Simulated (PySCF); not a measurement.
Species: C₄H₁₂GeSi.
Atom-mapped SMILES: `[SiH3:1][CH2:2][GeH2:3][CH:4]1[CH2:5][CH2:6]1`

Geometry (PBE0-D3(BJ)/def2-SVP, Å), atoms numbered from 1 in this order:
```xyz
18
C4H12GeSi angstrom
Si     2.3596   -0.5929    0.0445
C      1.6867    0.8126   -1.0063
Ge    -0.2663    0.8133   -1.1937
C     -1.1146    0.6746    0.5441
C     -1.3177   -0.6834    1.1674
C     -2.4977    0.0934    0.6796
H      1.8326   -1.9092   -0.4355
H      3.8548   -0.6439   -0.0143
H      1.9580   -0.4230    1.4745
H      2.1347    0.7667   -2.0126
H      1.9962    1.7729   -0.5609
H     -0.7012   -0.4236   -2.0127
H     -0.7158    2.0902   -1.9376
H     -0.8675    1.4829    1.2414
H     -1.0135   -1.5700    0.6013
H     -1.1659   -0.7783    2.2462
H     -3.0089   -0.2553   -0.2234
H     -3.1668    0.5382    1.4213
```

NICS is the negative of the GIAO shielding at a point without a nucleus: at the ring centre (0) and 1 Å above and below it (1); zz is the component along the ring normal. Level: GIAO KT2/pcSseg-1 (PySCF, non-relativistic, gas phase) on the PBE0-D3(BJ)/def2-SVP geometry, one conformer. Spin–orbit coupling is left out although an atom past zinc is present.

Ring bond lengths (Å): C4–C5 1.508, C5–C6 1.495, C6–C4 1.506.

Question: Give the NICS values of each ring in ppm.

Answer: 
```
    ring                                            type  NICS(0)  NICS(1), two faces  NICS(1)zz, two faces  rms pucker (Å)  centre to ring atoms, mean (Å)
C4–C5–C6  3-membered carbocycle; formal bonds all single    -42.7         -7.6 / -8.6         -22.8 / -21.3            0.00                            0.87
```

Question: What can be read from them?

Answer: 
- C4–C5–C6: mean NICS(1)zz -22.1 ppm, shielded. C4, C5, C6 have four or more neighbours; no verdict on aromaticity is drawn. NICS(0) lies 35 ppm below the mean NICS(1).

Question: At the second NICS(1) probe listed for ring C4–C5–C6, 1 Å off the ring, what do the in-plane components average?

Answer: The isotropic value is a third of the trace: (3 × -8.6 − (-21.3))/2 = -2.2 ppm.

Question: List the ring angles.

Answer: 
- C4–C5–C6: C4 59.4°, C5 60.2°, C6 60.3°; sum 180.0° against 180° for a flat convex ring.

Question: How shielded are the nuclei of the rings and their hydrogens (means over atoms taken as equivalent)?

Answer: 
```tsv
atoms	environment	σ isotropic (ppm)
C4	sp3 carbon bound to germanium	185.9
C5 (×2)	three-membered-ring carbon	178.3
H14	methine hydrogen	31.39
H15 (×2)	methylene hydrogen	30.93
H16 (×2)	methylene hydrogen	30.48
```

Question: How do the values depend on the level or the medium?

Answer: 
```json
{"level": "KT2/pcSseg-1, gas", "NICS(0), C4–C5–C6": "-42.7", "mean NICS(1)zz, C4–C5–C6": "-22.1"}
{"level": "PBE0/pcSseg-1, gas", "NICS(0), C4–C5–C6": "-44.3", "mean NICS(1)zz, C4–C5–C6": "-23.0"}
```

The geometry is the same throughout.

Wall time of the runs with 18 atoms in the input: KT2/pcSseg-1 NMR shielding, 37 s; PBE0/pcSseg-1 NMR shielding, 43 s. They ran on one thread of Arm Neoverse V2. Each time covers all that its run computed. The hosts were shared, so the times are rough.
